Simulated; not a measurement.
Species: Ra2+. Configuration: [Xe] 4f14 5d9.5 6s2 6p6 7s0.5 (fractional occupations, a model configuration).

Method: scalar-relativistic Kohn-Sham, Wu-Cohen GGA, spin-polarised, spherical densities, point nucleus; open shells are filled with parallel spins first (spin-orbit coupling, left out, can overturn this in heavy ions); computed with a radial shooting solver on a logarithmic mesh with Libxc functionals.

Energy parts (hartree):
| part | energy |
|---|---|
| total | -24970.9255 |
| kinetic | 28892.5126 |
| electron-nucleus | -62773.8581 |
| Hartree | 9344.5415 |
| exchange-correlation | -434.1214 |

Orbitals (lengths in bohr, moments of r in powers of bohr; <r^-3> diverges for s and p1/2; r(90%) holds 90 % of the orbital's charge):
| orbital | occ. | eigenvalue (hartree) | <1/r> | <r^-3> | r(90%) | <r> |
|---|---|---|---|---|---|---|
| 1s up | 1 | -3831.294 | 113.8 | - | 0.0268 | 0.01455 |
| 1s down | 1 | -3831.294 | 113.8 | - | 0.0268 | 0.01455 |
| 2s up | 1 | -704.6597 | 26.77 | - | 0.0954 | 0.06116 |
| 2s down | 1 | -704.6566 | 26.77 | - | 0.0954 | 0.06116 |
| 2p up | 3 | -593.6096 | 22.83 | 39440 | 0.0922 | 0.05640 |
| 2p down | 3 | -593.6069 | 22.83 | 39440 | 0.0922 | 0.05640 |
| 3s up | 1 | -175.3075 | 9.894 | - | 0.232 | 0.1578 |
| 3s down | 1 | -175.3060 | 9.894 | - | 0.232 | 0.1578 |
| 3p up | 3 | -144.1263 | 8.773 | 9403 | 0.241 | 0.1611 |
| 3p down | 3 | -144.1248 | 8.773 | 9403 | 0.241 | 0.1611 |
| 3d up | 5 | -115.2729 | 8.180 | 1084 | 0.226 | 0.1463 |
| 3d down | 5 | -115.2705 | 8.180 | 1084 | 0.226 | 0.1463 |
| 4s up | 1 | -43.52088 | 4.298 | - | 0.492 | 0.3438 |
| 4s down | 1 | -43.51776 | 4.298 | - | 0.492 | 0.3438 |
| 4p up | 3 | -33.32234 | 3.815 | 2410 | 0.533 | 0.3687 |
| 4p down | 3 | -33.31936 | 3.815 | 2410 | 0.533 | 0.3687 |
| 4d up | 5 | -22.45175 | 3.443 | 250.6 | 0.569 | 0.3842 |
| 4d down | 5 | -22.44830 | 3.444 | 250.6 | 0.569 | 0.3842 |
| 4f up | 7 | -10.70199 | 3.087 | 54.35 | 0.605 | 0.3876 |
| 4f down | 7 | -10.69812 | 3.087 | 54.36 | 0.605 | 0.3875 |
| 5s up | 1 | -9.58329 | 1.896 | - | 1.03 | 0.7303 |
| 5s down | 1 | -9.56858 | 1.897 | - | 1.03 | 0.7301 |
| 5p up | 3 | -6.52879 | 1.639 | 531.3 | 1.17 | 0.8233 |
| 5p down | 3 | -6.51210 | 1.639 | 531.8 | 1.17 | 0.8232 |
| 5d up | 5 | -3.18687 | 1.332 | 43.07 | 1.45 | 0.9883 |
| 5d down | 4.5 | -3.17010 | 1.331 | 43.05 | 1.45 | 0.9889 |
| 6s up | 1 | -1.85614 | 0.7956 | - | 2.34 | 1.643 |
| 6s down | 1 | -1.84886 | 0.7947 | - | 2.34 | 1.644 |
| 6p up | 3 | -1.14566 | 0.6371 | 82.42 | 2.90 | 2.014 |
| 6p down | 3 | -1.13864 | 0.6385 | 82.76 | 2.88 | 2.008 |
| 7s up | 0.5 | -0.50460 | 0.3310 | - | 5.43 | 3.827 |
| 7s down | 0 | -0.48343 | 0.3335 | - | 5.37 | 3.798 |
| 6d up | 0 | -0.48317 | 0.4141 | 3.815 | 4.51 | 3.043 |
| 6d down | 0 | -0.46807 | 0.4201 | 3.981 | 4.45 | 3.003 |
| 7p up | 0 | -0.35174 | 0.2600 | 13.96 | 6.88 | 4.846 |

The highest occupied level is 7s up at -13.731 eV. Summed over all electrons, <r^2> = 63.61 bohr^2, which gives a Langevin (diamagnetic) susceptibility term of -50.4 x 10^-6 cm^3/mol. The density falls to 0.001 e/bohr^3 at r = 4.23 bohr. Spin moment in Bohr magnetons: 1.

Timing: the run behind this needed 0.4 s on one thread (processor not recorded).
